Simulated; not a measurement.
Program: an electronic-structure code.

Input file:

```yaml
crystal:
  periodic: [false, false, false]
  atoms:
    - { symbol: B, position_ang: [0.094877, -0.258168, 0.094127] }
    - { symbol: C, position_ang: [-0.051705, -0.007031, 1.637139] }
    - { symbol: H, position_ang: [-1.088266, -0.023189, 1.994134] }
    - { symbol: H, position_ang: [0.510743, -0.764798, 2.198078] }
    - { symbol: H, position_ang: [0.385229, 0.963185, 1.904539] }
    - { symbol: O, position_ang: [1.352281, -0.193592, -0.474932] }
    - { symbol: H, position_ang: [1.395449, -0.360075, -1.434316] }
    - { symbol: O, position_ang: [-0.956265, -0.551651, -0.771857] }
    - { symbol: H, position_ang: [-1.852243, -0.603281, -0.401813] }
basis:
  gaussian: { orbitals: "6-31G" }
hamiltonian:
  xc: b3lyp
  dispersion: d4
md:
  timestep: 10.0
  n_steps: 25
  ensemble: nvt_nose_hoover
  temperature: 500.0
  initial_velocities: maxwell_boltzmann
  seed: 918155
  nose_hoover: { tau: 50.0, chain_length: 1 }
```

Command:

```bash
$ dft run input.yaml --threads 1 --pin off --max-ram 2048MiB --backend cpu --events-out ev --progress --plain --runs-dir out
```

Question: What happens when this is run, and what is wrong with the input?

Answer: The time step is many times too long. The program accepted the input, but its numbers aren't properties of this system. The calculation hadn't finished when its time ran out.

```
md step     0: t =     0.00 fs  T =   500.0 K  F+E_penalty+E_count = -5890.49017216 eV  E_kin = 0.452410 eV  conserved = -5890.03776216 eV  (23 SCF iters)
[... lines left out ...]
Error: SIGTERM received: run cancelled behind 790 evaluations of the mean field
```

The B3LYP-D4/6-31G dynamics run behind this (9 atoms in its input) was stopped at its time limit after 90 s of wall time on one thread of Intel Xeon 6975P-C (Granite Rapids), with a peak memory of 0.14 GiB. The host was shared with other jobs. The program was a development build.
